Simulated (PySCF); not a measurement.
Someone meant to run M062X/def2-SVP (PySCF) on ClPb, doublet, at a GFN2-xTB geometry (such geometries of metal compounds can be far from the true shape) (the spin is typed, not shown lowest) (core potentials on Pb).

PySCF was given this input:
```python
from pyscf import gto, scf, dft

mol = gto.M(
    atom='''
Pb   -0.00000000   -0.00000000   -0.43472468
Cl    0.00000000    0.00000000    2.09690730
''',
    basis='def2-svp',
    spin=1,
    verbose=5,
)

mf = dft.UKS(mol)
mf.xc = 'm062x'
mf.kernel()
mf.analyze()
```

Output, abridged:

```
SCF max_cycles = 50
direct_scf = True
direct_scf_tol = 1e-13
number electrons alpha = 50  beta = 49
XC library pyscf.dft.libxc version 7.1.2
    S. Lehtola, C. Steigemann, M. J. T. Oliveira, and M. A. L. Marques,  SoftwareX 7, 1–5 (2018)
XC functionals = m062x
    Y. Zhao and D. G. Truhlar,  Theor. Chem. Acc. 120, 215 (2008)
    Y. Zhao and D. G. Truhlar,  Theor. Chem. Acc. 120, 215 (2008)
radial grids:
    Treutler-Ahlrichs [JCP 102, 346 (1995); DOI:10.1063/1.469408] (M4) radial grids

becke partition: Becke, JCP 88, 2547 (1988); DOI:10.1063/1.454033
pruning grids: <function nwchem_prune>
grids dens level: 3
symmetrized grids: False
atomic radii adjust function: <function treutler_atomic_radii_adjust>
small_rho_cutoff = 0
Set gradient conv threshold to 3.16228e-05
atom Pb rad-grids = 100, ang-grids = [ 50  50  50  50  50  50  50  50  50  50  50  50  50  50  50  50  50  50
  50  50  50  50  50  50  50  50  50  50  50  50  50  86  86  86  86  86
  86  86  86  86  86  86  86  86  86  86  86  86 350 350 350 350 350 350
 350 350 350 350 350 350 434 434 434 434 434 434 434 434 434 434 434 434
 434 434 434 434 434 434 434 434 434 434 434 434 350 350 350 350 350 350
 350 350 350 350 350 350 350 350 350 350]
atom Cl rad-grids = 80, ang-grids = [ 50  50  50  50  50  50  50  50  50  50  50  50  50  50  50  50  50  50
  50  50  50  50  50  50  86  86  86  86  86  86  86  86  86  86  86  86
  86 350 350 350 350 350 350 350 350 350 434 434 434 434 434 434 434 434
 434 434 434 434 434 434 434 434 434 434 350 350 350 350 350 350 350 350
 350 350 350 350 350 350 350 350]
tot_boxes 1053, boxes in each direction [ 7  7 11]
Padding 4 grids
tot grids = 42112
nelec by numeric integration = [22.65240161 22.65240161]
E1 = -3689.960931453713  E2 = 555.9404241656674  Ecoul = 608.4590033503498  Exc = -52.51857918468238
init E= -2842.63809552752
cond(S) = 89.42351136948989
Traceback (most recent call last):
  File "input.py", line 15, in <module>
  File "<string>", line 2, in kernel
  File "site-packages/pyscf/scf/hf.py", line 2099, in scf
  File "site-packages/pyscf/scf/hf.py", line 176, in kernel
  File "site-packages/pyscf/scf/uhf.py", line 381, in get_occ
RuntimeError: Failed to assign mo_occ. nelec (50, 49) > Nmo (44)
```

Q: Diagnose this run.

A: The core potential that belongs to the basis was left out. The run stops with an error: `RuntimeError: Failed to assign mo_occ. nelec (50, 49) > Nmo (44)`. Mend: add ecp for Pb.
```diff
     basis='def2-svp',
+    ecp={'Pb': 'def2-svp'},
     spin=1,
```
The mended run converges to -652.82314 Eh.
